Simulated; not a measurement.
Results of a calculation; reference values are marked as such.
Isoelectronic series with 18 electrons, all held in the configuration [Ar], which need not be the ground one along the series. Code: a radial shooting solver on a logarithmic mesh with Libxc functionals. Model: scalar-relativistic Kohn-Sham, LDA (Slater exchange, Perdew-Wang correlation), spin-unpolarised, spherical densities, point nucleus. Total energies (hartree) and mean radii <r> (bohr):

ion,E (hartree),3p,3s,2p,2s
Ar,-527.80919,1.665,1.408,0.3774,0.4157
Fe8+,-1249.56572,0.7594,0.7483,0.2354,0.2671
Se16+,-2297.45053,0.5038,0.5107,0.1702,0.1951
Mo24+,-3681.13884,0.3774,0.3865,0.1328,0.1526
Sn32+,-5414.46615,0.3011,0.3094,0.1085,0.1244
Ce40+,-7515.8520,0.2499,0.2566,0.09138,0.1043
W56+,-12926.6857,0.1850,0.1879,0.06875,0.07695
Pb64+,-16309.5469,0.1630,0.1640,0.06084,0.06709
Th72+,-20214.8733,0.1453,0.1442,0.05434,0.05877
Cf80+,-24723.1016,0.1305,0.1273,0.04889,0.05157
Sg88+,-29955.0131,0.1181,0.1126,0.04425,0.04515
Fl96+,-36109.6649,0.1075,0.09920,0.04024,0.03924

Estimate the row of Dy48+.

Answer. E (hartree) -10009.4042; 3p 0.2130; 3s 0.2178; 2p 0.07864; 2s 0.08901.

Time and hardware: 13 timed runs behind this needed 0.04 to 0.09 s of wall time each (median 0.06 s), on one thread (processor not recorded).
